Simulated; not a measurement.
## One molecule, several partners

SiH₄O (SMILES [SiH3]O) beside different partners, each pair relaxed from a docking trial to one local arrangement, named by its closest contact against the van der Waals radii; a more strongly bound one may exist. Pairs that react, share a proton or have a doubtful reference are left out. Counterpoise interaction energies from the frozen fragments; negative means bound. Gas-phase electronic energies, without zero-point energy, by CCSD(T) at an estimated basis limit (MP2 extrapolated from triple and quadruple zeta, plus CCSD(T) − MP2 in triple zeta); the program, def2-TZVPPD and QZVPPD, frozen cores, on PBE0-D4/def2-TZVP (TZVPD for anions) structures. Extrapolation: Hartree–Fock as exp(−7.88 √X), correlation as X^−2.97.

| partner | closest contact, atom of SiH₄O first (Å) | interaction energy (kJ/mol) |
| --- | --- | --- |
| NH₃ | H···N 1.81 | ? |
| CF₄ (SMILES FC(F)(F)F) | Si···F 3.49 | -6.0 |
| SiH₄ | Si···Si 4.03 | -4.4 |
| Cl⁻ | H···Cl 1.94 | -102.1 |
| H₂O | H···O 1.84 | -26.2 |
| H₂ | Si···H 3.49 | -1.4 |

What is the interaction energy with NH₃? (Judge from chemistry; the value comes from the calculation.)

By the calculation: -38.7 kJ/mol. It counts from the two fragments frozen as in the pair.

Which of these pairs would not bind at these structures without electron correlation? (Judge from chemistry; the calculation decides.)

By the calculation: CF₄ (SMILES FC(F)(F)F), SiH₄, H₂: the Hartree–Fock interaction is repulsive at this distance, so correlation does the binding there; at its own, longer distance Hartree–Fock may still bind a polar pair.

No T1 diagnostic of these runs exceeds 0.012.

For scale, one of the runs: CCSD(T)/def2-TZVPPD, 353 basis functions, launched by `dft run in.yaml --threads 2 --pin off --events-out ev --progress --plain --max-ram 22528MiB --backend cuda --devices 0, --max-vram 18GiB`. Time: 19 s of wall clock on 2 CPU threads of an AMD EPYC 7R13 and a share of one NVIDIA H100; the host was shared. Peak host memory: 0.86 GiB.
